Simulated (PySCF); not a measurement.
Compound: C5H13PS2.
SMILES with atom numbers: `[CH3:1][CH2:2][CH2:3][P@H:4](=[S:5])[CH2:6][S:7][CH3:8]` (hydrogens: H9, H10, H11 on C1; H12, H13 on C2; H14, H15 on C3; H16 on P4; H17, H18 on C6; H19, H20, H21 on C8)

Cartesian coordinates in Å at the PBE0-D3(BJ)/def2-SVP level; atoms count from 1:
```xyz
21
C5H13PS2 angstrom
C     -2.5073    1.2802   -0.4817
C     -2.4577    0.0213    0.3695
C     -1.0497   -0.4058    0.7683
P      0.0230   -0.8047   -0.6585
S     -0.7299   -2.0178   -1.9820
C      1.5949   -1.3879    0.0945
S      2.4291   -0.1857    1.1567
C      3.2997    0.7948   -0.0844
H     -3.5465    1.5900   -0.6659
H     -1.9884    2.1226    0.0040
H     -2.0426    1.1124   -1.4668
H     -3.0447    0.1640    1.2918
H     -2.9284   -0.8116   -0.1787
H     -1.0816   -1.3247    1.3772
H     -0.5245    0.3659    1.3568
H      0.4040    0.4822   -1.1401
H      1.3474   -2.2688    0.7077
H      2.2513   -1.7360   -0.7190
H      3.8507    1.5712    0.4645
H      2.6114    1.2866   -0.7862
H      4.0204    0.1771   -0.6410
```

Computed with PySCF, TDDFT wB97X-D/def2-SVPD, vertical, gas phase, core orbitals frozen in the response.

Transition dipole moments from the ground state, in atomic units and in the frame of the coordinates above (overall signs are arbitrary), for the states with f of 0.002 or more among the lowest 7:

```csv
state,E (hartree),μx,μy,μz
S1,0.2043,-0.310,0.057,-0.108
S2,0.2145,0.129,-0.027,-0.064
S3,0.2191,0.004,0.349,-0.190
S4,0.2224,-0.535,0.054,0.070
S5,0.2264,0.381,0.073,0.406
S6,0.2347,-0.044,-0.022,-0.160
S7,0.2371,0.293,-0.050,-0.013
```

Work out the oscillator strengths.

f = (2/3) ΔE |μ|² with ΔE in hartree (27.2114 eV).

```csv
state,|μ|² (au),|μ| (D),f
S1,0.111,0.85,0.015
S2,0.021,0.37,0.003
S3,0.158,1.01,0.023
S4,0.294,1.38,0.044
S5,0.315,1.43,0.048
S6,0.028,0.43,0.004
S7,0.089,0.76,0.014
```

What angle do the transition dipoles of S1 and S3 make?

|cos θ| = |μa·μb| / (|μa| |μb|) = 0.30, so θ ≈ 73° (taken between 0 and 90°, since the signs are arbitrary).

The vertical ionisation energy (ΔSCF) is 8.37 eV, 1.92 eV above S7.

One conformer stands for the species.

Run time: the TDDFT wB97X-D/def2-SVPD run behind this (21 atoms in its input) took 8.6 min of wall time on one thread of Arm Neoverse V2, with a peak memory of 1.3 GiB. The host was shared with other jobs, which can slow a run.
